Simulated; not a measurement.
Reactions of `CO[SiH2]CF`.

Gas-phase electronic energies from the program, PBE0-D4/def2-TZVP geometries. CCSD(T)/CBS is the MP2 limit (def2-TZVPP, def2-QZVPP) plus CCSD(T) − MP2 in def2-TZVPP, frozen cores. This one scheme is used for every species. Elements past krypton have def2 core potentials. For I outer-core shells are correlated without core-valence functions, which leaves a few kJ/mol of doubt a bond. Scalar relativity is left out up to krypton. Each species was taken in one conformer, which may not be the lowest.

Problem. Order these by ΔE at CCSD(T)/CBS, lowest first. (An estimate is asked.)
A. `CO[SiH2]CF` + H₂S → `CO[SiH2]S` + `CF`
B. `CO[SiH2]CF` + `CNBO` → `CNBOCF` + `CO[SiH3]`
C. `CO[SiH2]CF` + `[F][Zn][CH2]S` → `CO[SiH2]CS` + `F[CH2][Zn][F]`
D. `CO[SiH2]CF` → `CO[SiH](C)F`
E. `CO[SiH2]CF` + H₂ → `CO[SiH2]C` + H–F
F. `CO[SiH2]CF` + `S[SiH2]Cl` → `CO[SiH2]S[SiH2]Cl` + `CF`
G. `CO[SiH2]CF` + HI → `FC[SiH2]I` + CH₃OH
H. `CO[SiH2]CF` + `O[SiH](O)F` → `CO[SiH2]O[SiH](O)F` + `CF`

Solution. D (-282.8 kJ/mol), H (-151.1 kJ/mol), E (-139.8 kJ/mol), F (-91.5 kJ/mol), A (-79.9 kJ/mol), C (-3.4 kJ/mol), G (+5.5 kJ/mol), B (+36.4 kJ/mol).

Largest T1 diagnostic: 0.016, for `F[CH2][Zn][F]`.

Wall-clock times of runs on species here: PBE0-D4/def2-TZVP vibrational analysis (16 runs), 0.15 s to 3.5 min each. They ran on 2 to 4 threads of various AMD EPYC and Arm Neoverse processors (where recorded), plus one NVIDIA H100 GPU for one of the runs. Some shared hosts and GPUs; development build.
